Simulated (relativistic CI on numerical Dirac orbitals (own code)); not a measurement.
# Line list: Electric-dipole lines, Sg¹⁰³⁺

Method of calculation: Dirac-Coulomb-Breit CI, KLI orbitals optimised for each configuration, QED by a radiative potential, unscaled Slater integrals (own radial code, finite nucleus).

Configurations in the expansion (outside the closed core 1s2): 2s, 2p, 3s, 3p, 3d, 4s, 4p, 4d, 4f, 5s, 5p, 5d, 5f, 5g. Levels of other configurations are missing.

```
λ vac (nm)            Lower            Upper   A (s⁻¹)        gf  Branching (%)
   0.03332   2p 2P°_1/2 [2]   4d 2D_3/2 [12]  3.05e+15  2.03e-01           73.7
   0.03848   2p 2P°_3/2 [3]   5d 2D_5/2 [21]  1.11e+15  1.48e-01           64.8
   0.04135    2s 2S_1/2 [1]   3p 2P°_3/2 [6]  1.48e+15  1.52e-01           93.0
   0.04181   2p 2P°_1/2 [2]    3d 2D_3/2 [7]  7.93e+15  8.32e-01           84.9
   0.04300   2p 2P°_3/2 [3]   4d 2D_5/2 [14]  2.42e+15  4.03e-01           73.9
   0.04525    2s 2S_1/2 [1]   3p 2P°_1/2 [5]  4.43e+15  2.72e-01           99.4
   0.05737   2p 2P°_3/2 [3]    3d 2D_5/2 [8]  7.37e+15  2.18e+00           97.9
   0.05896   2p 2P°_3/2 [3]    3d 2D_3/2 [7]  1.21e+15  2.52e-01           12.9
   0.06752   2p 2P°_3/2 [3]    3s 2S_1/2 [4]  1.74e+15  2.38e-01           80.4
   0.09084   3p 2P°_1/2 [5]   5d 2D_3/2 [19]  3.31e+14  1.64e-01           15.3
   0.11075   3p 2P°_3/2 [6]   5d 2D_5/2 [21]  4.08e+14  4.50e-01           23.8
   0.11082    3d 2D_3/2 [7]  5f 2F°_5/2 [20]  5.59e+14  6.18e-01           58.6
   0.11625    3d 2D_5/2 [8]  5f 2F°_7/2 [23]  5.33e+14  8.64e-01           60.3
   0.12221   3p 2P°_1/2 [5]   4d 2D_3/2 [12]  5.25e+14  4.70e-01           12.7
   0.13548    3s 2S_1/2 [4]  4p 2P°_1/2 [10]  5.57e+14  3.06e-01           22.3
   0.13837    2s 2S_1/2 [1]   2p 2P°_3/2 [3]  4.67e+14  5.36e-01           99.4
   0.15870   3p 2P°_3/2 [6]   4d 2D_5/2 [14]  8.04e+14  1.82e+00           24.5
   0.15885    3d 2D_3/2 [7]  4f 2F°_5/2 [13]  1.61e+15  3.66e+00           89.4
   0.16392   3p 2P°_3/2 [6]   4d 2D_3/2 [12]  1.50e+14  2.41e-01            3.6
   0.16894    3d 2D_5/2 [8]  4f 2F°_7/2 [15]  1.60e+15  5.48e+00           95.4
   0.17166    3d 2D_5/2 [8]  4f 2F°_5/2 [13]  1.04e+14  2.76e-01            5.8
   0.19122    3d 2D_3/2 [7]  4p 2P°_1/2 [10]  1.71e+14  1.88e-01            6.9
   0.19190   3p 2P°_3/2 [6]    4s 2S_1/2 [9]  4.63e+14  5.12e-01           33.9
   0.27093  4p 2P°_1/2 [10]   5d 2D_3/2 [19]  7.77e+13  3.42e-01            3.6
   0.30490    4s 2S_1/2 [9]  5p 2P°_1/2 [17]  1.24e+14  3.45e-01            8.8
   0.34118  4p 2P°_3/2 [11]   5d 2D_5/2 [21]  1.63e+14  1.71e+00            9.5
   0.34150   4d 2D_3/2 [12]  5f 2F°_5/2 [20]  2.88e+14  3.02e+00           30.1
   0.36021  4f 2F°_5/2 [13]   5g 2G_7/2 [22]  4.95e+14  7.70e+00           93.7
   0.36025   4d 2D_5/2 [14]  5f 2F°_7/2 [23]  3.02e+14  4.70e+00           34.2
   0.36889  4f 2F°_7/2 [15]   5g 2G_9/2 [24]  4.96e+14  1.01e+01           97.0
   0.38116   4d 2D_5/2 [14]  5p 2P°_3/2 [18]  3.25e+13  2.83e-01            5.0
   0.41837   4d 2D_3/2 [12]  5p 2P°_1/2 [17]  8.12e+13  4.26e-01            5.7
   0.41997  4p 2P°_3/2 [11]   5s 2S_1/2 [16]  1.51e+14  7.98e-01           18.5
   0.46601    3s 2S_1/2 [4]   3p 2P°_3/2 [6]  7.64e+13  9.94e-01            4.8
   0.47900   3p 2P°_1/2 [5]    3d 2D_3/2 [7]  4.96e+13  6.82e-01            0.5
    1.1274    4s 2S_1/2 [9]  4p 2P°_3/2 [11]  1.85e+13  1.41e+00            1.8
    1.1555  4p 2P°_1/2 [10]   4d 2D_3/2 [12]  1.51e+13  1.21e+00            0.4
    2.1050   3p 2P°_3/2 [6]    3d 2D_5/2 [8]  7.63e+11  3.04e-01            0.0
    2.2439   5s 2S_1/2 [16]  5p 2P°_3/2 [18]  6.00e+12  1.81e+00            0.9
    2.2967  5p 2P°_1/2 [17]   5d 2D_3/2 [19]  5.27e+12  1.67e+00            0.2
    4.9214  4p 2P°_3/2 [11]   4d 2D_5/2 [14]  2.56e+11  5.58e-01            0.0
    4.9953   4d 2D_3/2 [12]  4f 2F°_5/2 [13]  1.46e+11  3.27e-01            0.0
    9.5930  5p 2P°_3/2 [18]   5d 2D_5/2 [21]  9.52e+10  7.88e-01            0.0
    9.7421   5d 2D_3/2 [19]  5f 2F°_5/2 [20]  7.04e+10  6.01e-01            0.0
    20.829   5d 2D_5/2 [21]  5f 2F°_7/2 [23]  7.78e+09  4.05e-01            0.0
```

Terms are leading LS components. Brackets give the number of a level in order of energy, since labels repeat. The list gives strong lines, with weight on those to low levels, without lines whose two gauges differ by over a factor of 2.5. Levels whose partners in the same complex of configurations lie outside the list can be far off, and so can their lines. Rates are taken at the computed energies, electric ones in the length gauge.

At this charge energies of transitions that change n are usually good to better than 1 %, and those within a shell (Δn = 0) to a few per cent.

The calculation behind this needed 0.69 s (wall time) on one thread (processor not recorded).
